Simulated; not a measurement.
Computed order of ionisation of protactinium. At each step one electron was removed from each of the four highest sub-shells of the ion before, moves of one valence electron (up to charge 6) and the configuration listed by NIST were tried, and the lowest configuration was kept. All-electron calculation, Dirac Kohn-Sham, relativistic LDA (MacDonald-Vosko exchange, VWN5 correlation), spin-unpolarised, spherical densities, finite nucleus; Fermi nuclear charge, rms radius of each element as measured or else 0.836 A^(1/3) + 0.57 fm. Program: a radial shooting solver on a logarithmic mesh with Libxc functionals. Sub-shells are occupied by j as written (lower j first in brackets).

species,lowest configuration found,NIST configuration,margin to the next tried (eV),IE (eV),NIST IE (eV),kind
Pa,"[Rn] 5f(5/2: 2, 7/2: 0) 6d(3/2: 1, 5/2: 0) 7s2",same,0.861,5.832,5.9,semi-emp.
Pa+,"[Rn] 5f(5/2: 2, 7/2: 0) 7s2",same,0.873,12.686,11.9,semi-emp.
Pa2+,"[Rn] 5f(5/2: 3, 7/2: 0)","[Rn] 5f(5/2: 2, 7/2: 0) 6d(3/2: 1, 5/2: 0) lies 0.168 eV higher",0.046,18.591,18.6,semi-emp.
Pa3+,"[Rn] 5f(5/2: 2, 7/2: 0)",same,3.242,31.577,30.9,semi-emp.
Pa4+,"[Rn] 5f(5/2: 1, 7/2: 0)",same,6.818,46.096,44.3,theory
Pa5+,[Rn],same,14.212,73.720,72,theory
Pa6+,"[Hg] 6p(1/2: 2, 3/2: 3)",same,10.491,86.440,85,theory
Pa7+,"[Hg] 6p(1/2: 2, 3/2: 2)",same,11.035,99.512,99,theory
Pa8+,"[Hg] 6p(1/2: 2, 3/2: 1)",same,11.600,112.89,111,theory
Pa9+,"[Hg] 6p(1/2: 2, 3/2: 0)",same,12.190,139.34,137,theory
Pa10+,"[Hg] 6p(1/2: 1, 3/2: 0)",same,20.289,154.53,153,theory
Pa11+,[Hg],same,20.799,191.26,187,theory
Pa12+,[Xe] 4f14 5d10 6s1,same,62.122,207.86,203,theory
Pa13+,[Xe] 4f14 5d10,same,64.969,292.61,292,theory

Reference values: NIST Atomic Spectra Database (exp. = measured, semi-emp. = semi-empirical, theory = theoretical value adopted there). Spin polarisation and multiplet splitting are left out, so open shells lie too high by an amount that depends on their filling.

Beside tabulated values, note that spin-unpolarised runs miss the spin-polarisation part of the exchange energy of open shells.

Time and hardware: 15 timed runs behind this needed 0.2 to 5.4 s of wall time each (median 0.22 s), on one thread (processor not recorded).
